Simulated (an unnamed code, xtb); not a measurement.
**CHAlCuP: which of two isomers lies lower**

Structure a is `P#[C][AlH][Cu]`, a singlet and structure b is `[Cu][Al]1[CH]=[P]1`, a singlet. Both are isolated molecules in the gas phase, relaxed with r2SCAN-D4/def2-SVP.

Runs give these differences E(b) − E(a): GFN2-xTB +69.8 kJ/mol; HF/STO-3G +68.7 kJ/mol (at GFN2-xTB geometries); r2SCAN-D4/def2-SVP//GFN2-xTB −26.6 kJ/mol.

Question: Estimate which is lower in electronic energy at CCSD(T)/def2-TZVP, and by roughly how much.

Answer: The CCSD(T)/def2-TZVP calculation puts structure b lower, by 9.5 kJ/mol.

Level by level:

```
                       level            geometry  E(b) − E(a) (kJ/mol)  departure from the last row (kJ/mol)  job, with rough time for the two
                    GFN2-xTB            GFN2-xTB                   +69.8                                 +79.3                      optimisation
                   HF/STO-3G            GFN2-xTB                   +68.7                                 +78.2               single point, 3.9 s
r2SCAN-D4/def2-SVP//GFN2-xTB            GFN2-xTB                   −26.6                                 −17.1               single point, 3.6 s
          r2SCAN-D4/def2-SVP  r2SCAN-D4/def2-SVP                   −28.0                                 −18.5                optimisation, 37 s
                HF/def2-TZVP  r2SCAN-D4/def2-SVP                   −10.2                                  −0.7           part of the CCSD(T) run
               MP2/def2-TZVP  r2SCAN-D4/def2-SVP                    −4.7                                  +4.8           part of the CCSD(T) run
           CCSD(T)/def2-TZVP  r2SCAN-D4/def2-SVP                    −9.5                                                   single point, 1.7 min
```

As drawn, b has 1 C=P, 1 Al–P, 1 C–H in place of 1 C≡P, 1 Al–H. Structure a has no ring, b a 3-membered ring.

GFN2-xTB, HF/STO-3G put the two in the other order. The largest departure from CCSD(T)/def2-TZVP is that of GFN2-xTB, 79.3 kJ/mol.

With harmonic frequencies from r2SCAN-D4/def2-SVP (ideal gas, rigid rotor, one conformer each, 298.15 K, 1 atm): the zero-point term adds +10.6 kJ/mol; ΔH is −0.3 and ΔG +3.4 kJ/mol. The free energy reverses the electronic order.

The T1 diagnostic of structures a and b is large, so the coupled-cluster value is less sure. The correlated steps freeze 16 core orbitals; the last core shell of Cu is correlated, in a basis made for valence electrons. Programs: unnamed code, xtb 6.7.1; the last row on 2 threads of Arm Neoverse V1 on a shared host.
